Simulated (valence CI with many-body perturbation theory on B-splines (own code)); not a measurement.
**Questions on Ra⁴⁹⁺**

Computed by relativistic CI+MBPT: three valence electrons over a frozen Dirac-Fock core [Kr], radial functions for each j: 7 s, 7 p, 8 d, 6 f, 4 g, 1 h, with the one-electron correlation potential Σ1, the two-electron term Σ2, the three-electron term Σ3, Breit, model QED; selected CI, second order for the rest, scaled by the run's own slope (own B-spline code, finite nucleus).

No measured spectrum was set against this ion. As an estimate, large intervals hold to a few tenths of a per cent, small ones and those within an open d or f shell to about a per cent. Only levels of the ground parity were solved; by the run's estimate the other parity begins above the list, which can be wrong where configurations are misplaced.

Levels are named by their leading jj configuration (3d3/2^4 stands for four electrons in 3d with j = 3/2), which in mixed levels can hold well under half, so a name can repeat and another be missing.

Rates and lifetimes use the calculated energies. Strong lines usually hold to 10 to 20 %, long lifetimes can be off by a factor of two.

Question: What is the ground level?

Answer: (4d3/2^3) J=3/2, composition 42 % 4d³ ⁴F + 41 % 4d³ ²D + 12 % 4d³ ²P, g = 0.740.

Question: How well does LS coupling describe the low levels?

Answer: Among the lowest 19 levels the leading LS term, summed over configurations, holds 57 % on average. For single configurations the figures are 57 % in LS and 99 % in jj coupling. Terms mix most in the J = 3/2 level at 363820 cm⁻¹, where the leading one holds 38 %.

Question: What is the ionisation energy?

Answer: 2733 eV; NIST lists 2731 ± 4 eV (theoretical).

Question: Name the longest-lived excited levels whose lifetime is computed, and their main decay.

Answer: (4d3/2^2 4d5/2) J=9/2 at 384240 cm⁻¹ lives 4760 s, mostly by E2 to (4d3/2^2 4d5/2) J=5/2.

Time and hardware: the calculation behind this took 33 s of wall time on one thread of Intel Xeon Platinum 8559C (Emerald Rapids). The host was shared with other jobs, which can slow a run.
